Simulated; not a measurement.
Relaxation path of C2H8F2Si2 (intended: SMILES F[SiH2]CC[SiH2]F) (torsions set: F1-Si2-C3-C4 = -60 deg, Si2-C3-C4-Si5 = 180 deg, C3-C4-Si5-F6 = -120 deg). Calculation: PBE0/def2-TZVP, restricted.

```xyz
14

F      1.1230    -0.9139     2.7004
Si     0.4790     0.5528     2.1734
C     -0.4533     0.2928     0.5617
C      0.4375    -0.2526    -0.5591
Si    -0.4947    -0.5126    -2.1708
F     -0.4143    -2.1365    -2.6182
H     -0.4229     1.0930     3.2005
H      1.5712     1.5108     1.9485
H     -0.8525     1.2809     0.2500
H     -1.3174    -0.3823     0.7386
H      1.2449     0.4824    -0.7614
H      0.9159    -1.2062    -0.2500
H      0.0850     0.3211    -3.2332
H     -1.9013    -0.1296    -1.9804
```
Charge 0, spin multiplicity 1.

Energy above the end point at the optimiser's evaluations (trial steps that it rejected included):

```
evaluation | kcal/mol
        1 | ############################## 7.95
        3 | ####### 1.84
        6 | ####### 1.80
        8 | ####### 1.79
       10 | ####### 1.75
       12 | ##### 1.38
       15 | ## 0.59
       17 |  0.11
       19 |  0.07
       21 |  0.01
       24 |  0.00
       26 |  0.00
```

Distances along the way (Å):

```csv
evaluation,Si5–F6,F1–Si2,C4–Si5
1,1.69,1.69,1.88
6,1.60,1.60,1.88
11,1.61,1.61,1.87
16,1.61,1.60,1.86
21,1.60,1.60,1.86
26,1.60,1.60,1.86
```

Outcome: the intended bonds are there; minimum (C1).
